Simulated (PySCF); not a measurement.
Species: C5H11NSi2.
SMILES: `[SiH3]Cc1ccn([SiH3])c1`

Method used: PySCF, TDDFT wB97X-D/def2-SVPD, vertical, gas phase, core orbitals frozen in the response. Isolated species at its PBE0-D3(BJ)/def2-SVP geometry (one conformer only). Torsions of this conformer, `[SiH3:1][CH2:2][c:3]1[cH:4][cH:5][n:6]([SiH3:7])[cH:8]1`: Si1–C2–C3–C4 -75°.

Each state is given a Gaussian of 0.4 eV full width at half maximum, with ε(max) = 2.175×10⁸ f / Δν̃ (Δν̃ the width in cm⁻¹). The width is an assumption, not a result. The curve ends short of the highest state used, and states not computed would add to its high-energy end.

| E (eV) | ε (L mol⁻¹ cm⁻¹) |
| --- | --- |
| 5.27 | 2 |
| 5.30 | 3 |
| 5.33 | 6 |
| 5.36 | 11 |
| 5.39 | 19 |
| 5.42 | 32 |
| 5.45 | 52 |
| 5.49 | 98 |
| 5.52 | 152 |
| 5.55 | 230 |
| 5.58 | 339 |
| 5.61 | 488 |
| 5.64 | 685 |
| 5.68 | 1034 |
| 5.71 | 1367 |
| 5.74 | 1761 |
| 5.77 | 2211 |
| 5.80 | 2703 |
| 5.83 | 3220 |
| 5.87 | 3900 |
| 5.90 | 4365 |
| 5.93 | 4758 |
| 5.96 | 5050 |
| 5.99 | 5221 |
| 6.02 | 5261 |
| 6.05 | 5169 |
| 6.09 | 4864 |
| 6.12 | 4527 |
| 6.15 | 4131 |
| 6.18 | 3710 |
| 6.21 | 3299 |
| 6.24 | 2930 |
| 6.28 | 2559 |
| 6.31 | 2410 |
| 6.34 | 2404 |
| 6.37 | 2570 |
| 6.40 | 2934 |
| 6.43 | 3526 |
| 6.47 | 4709 |
| 6.50 | 5913 |
| 6.53 | 7394 |
| 6.56 | 9141 |
| 6.59 | 11129 |
| 6.62 | 13318 |

(1) Locate the maxima and give the states behind the curve.

(2) Coming from long wavelengths, where does ε first pass 100 L mol⁻¹ cm⁻¹?

(3) On this curve, what absorbance would a 10⁻⁵ mol/L sample give at 193 nm over a 1 cm path?

Answers

(1) 206 nm (6.01 eV), ε about 5300, made up of S2 (85%) (ε in L mol⁻¹ cm⁻¹; maxima over ε = 5, shares over 10%). At its high-energy end, 6.62 eV, the curve is still rising (ε about 13000, from S6 and S7). The states used: S1 5.87 eV (f 0.0097); S2 6.01 eV (f 0.066); S3 6.23 eV (f 0.012); S4 6.46 eV (f 0.0026); S5 6.62 eV (f 0.016); S6 6.76 eV (f 0.199); S7 6.96 eV (f 0.284); S8 7.09 eV (f 0.062); S9 7.21 eV (f 0.0026); S10 7.22 eV (f 0.125).

(2) At about 226 nm (5.49 eV), 0.37 eV below S1.

(3) 193 nm is 6.424 eV, where ε is about 3400 L mol⁻¹ cm⁻¹, so A = ε c l ≈ 0.034 (Beer–Lambert, with the gas-phase spectrum and the assumed width).

The vertical ionisation energy (ΔSCF) is 7.89 eV, 0.67 eV above S10.

Cost: the TDDFT wB97X-D/def2-SVPD run behind this (19 atoms in its input) took 6.9 min of wall time on one thread of Arm Neoverse N1, with a peak memory of 1.2 GiB. The host was shared, so the time is rough.
